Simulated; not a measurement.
Gas-phase electronic energies from the program, PBE0-D4/def2-TZVP geometries. CCSD(T)/CBS adds triple-zeta CCSD(T) − MP2 to the extrapolated MP2 energy (def2 sets, frozen cores). DFT in def2-TZVPP. B3LYP here is the variant with VWN-RPA as its local correlation; programs differ in this. Each species was taken in one conformer, which may not be the lowest. Close contacts that the SMILES don't draw, and that count in the energies: Al···F 2.02 Å in `FC[SiH2][AlH][Cl]`.

Consider the redistribution: `[SiH3]O[CH2][AlH][Cl]` + `FC[SiH2]S` → `FC[SiH2][AlH][Cl]` + `[SiH3]OCS`.

`[SiH3]O[CH2][AlH][Cl]`:

```xyz
11

Si    1.570    0.106   -0.258
O     0.439   -0.389   -1.318
C    -0.821   -0.759   -0.698
Al   -1.225    0.610    0.699
Cl   -1.627   -0.046    2.665
H     2.219   -0.978    0.518
H     0.789    0.915    0.787
H     2.557    0.992   -0.908
H    -1.570   -0.770   -1.495
H    -0.753   -1.783   -0.314
H    -1.578    2.102    0.321
```

`FC[SiH2]S`:

Cartesian coordinates in Å:
```
F -1.379 1.221 0.414
C -0.887 0.440 -0.628
Si 0.412 -0.759 0.047
S 2.043 0.309 0.911
H -0.459 1.108 -1.383
H -1.730 -0.094 -1.081
H 0.984 -1.543 -1.077
H -0.237 -1.663 1.029
H 1.253 0.981 1.768
```

`FC[SiH2][AlH][Cl]`:

Z-matrix (Å, degrees):
```
C
Si 1 1.927
F 1 1.486 2 102.4
H 1 1.089 2 116.6 3 112.5
H 1 1.088 2 117.6 3 -112.8
Al 2 2.444 1 79.0 3 -4.4
H 2 1.488 1 108.0 3 116.9
H 2 1.487 1 108.5 3 -125.6
Cl 6 2.116 2 114.7 1 -93.1
H 6 1.578 2 126.0 1 99.0
```

`[SiH3]OCS`:

Cartesian coordinates in Å:
```
Si -0.723 -0.476 1.411
O 0.421 -0.397 0.226
C 0.397 0.576 -0.781
S 1.778 0.407 -1.919
H -0.366 -1.638 2.254
H -2.077 -0.655 0.818
H -0.732 0.776 2.218
H 0.503 1.584 -0.364
H -0.541 0.533 -1.344
H 1.340 -0.711 -2.519
```

```
             level  ΔE (kcal/mol)  difference from CCSD(T)/CBS
            PBE-D4           14.9                         -0.8
         r2SCAN-D4           16.1                          0.4
           PBE0-D4           15.7                          0.0
          B3LYP-D4           15.7                          0.0
           ωB97X-V           15.2                         -0.5
           ωB97M-V           16.5                          0.8
            B2PLYP           15.7                          0.0
               PBE           14.6                         -1.1
            r2SCAN           16.0                          0.3
              PBE0           15.4                         -0.3
             B3LYP           15.1                         -0.6
     HF/def2-TZVPP           15.5                         -0.2
    MP2/def2-TZVPP           17.4                          1.7
SCS-MP2/def2-TZVPP           16.6                          0.9
   CCSD/def2-TZVPP           15.5                         -0.2
CCSD(T)/def2-TZVPP           15.3                         -0.4
     HF/def2-QZVPP           15.4                         -0.3
    MP2/def2-QZVPP           17.6                          1.9
SCS-MP2/def2-QZVPP           16.8                          1.1
      HF/CBS(def2)           15.3                         -0.4
     MP2/CBS(def2)           17.8                          2.1
    CCSD/CBS(def2)           16.0                          0.3
       CCSD(T)/CBS           15.7                            0
```

Largest T1 diagnostic among the species: 0.012.

From PBE to PBE0 (25 % exact exchange), in def2-TZVPP and without D4, ΔE moves by +0.9 kcal/mol.

CCSD(T)/CBS has its own doubt, a few kJ/mol and more with outer-core shells, so smaller differences from it don't rank the levels.

Wall-clock times of runs on species here (9 to 11 atoms): PBE-D4/def2-TZVPP single point (4 runs), 2 to 2.8 s each on 2 to 4 threads; r2SCAN-D4/def2-TZVPP single point (4 runs), 3.2 to 5.5 s each on 2 to 4 threads; wB97X-V/def2-TZVPP single point (4 runs), 6 to 9 s each on 2 to 4 threads; wB97M-V/def2-TZVPP single point (4 runs), 8.5 to 13 s each on 2 to 4 threads; PBE0-D4/def2-TZVP relaxation (4 runs), 16 to 42 s each on 2 to 4 threads; PBE0-D4/def2-TZVP vibrational analysis (2 runs), 97 s to 1.8 min each on 2 threads. They ran on Arm Neoverse V2 or Intel Xeon Platinum 8581C. The hosts were shared, and the program was a development build.
